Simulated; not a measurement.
Excited configurations of Am II: one electron is placed in a higher orbital outside [Rn] 5f7. The ground configuration is [Rn] 5f7 7s1. Method: scalar-relativistic Kohn-Sham, PBE, spin-polarised, spherical densities, finite nucleus; open shells are filled with parallel spins first (spin-orbit coupling, left out, can overturn this in heavy ions); Fermi nuclear charge, rms radius 5.9048 fm; computed with a radial shooting solver on a logarithmic mesh with Libxc functionals. Excitation = E - E(ground); binding = E(ion) - E, where the ion is the core of charge +2; n* = 2/sqrt(2 binding) in atomic units, and the quantum defect is n - n*.

| outer orbital | excitation (eV) | binding (eV) | quantum defect | eigenvalue (eV) |
|---|---|---|---|---|
| 6d | 2.240 | 9.992 | 3.666 | -6.553 |
| 7p | 4.121 | 8.112 | 4.410 | -6.182 |
| 7d | 7.496 | 4.736 | 3.610 | -3.625 |
| 7f | 9.778 | 2.454 | 2.291 | -1.870 |

The Delta-SCF ionisation energy is 12.232 eV (NIST Atomic Spectra Database: 11.7 eV, semi-empirical). Self-interaction in the functional shifts the binding energies and quantum defects, so they are the method's values and not measured ones. Open shells are spherical and high-spin; term and fine-structure splittings are not resolved. Spin-orbit splitting is averaged out at the scalar-relativistic level.

Timing: 6 timed runs behind this needed 0.35 to 0.47 s of wall time each (median 0.38 s), on one thread (processor not recorded).
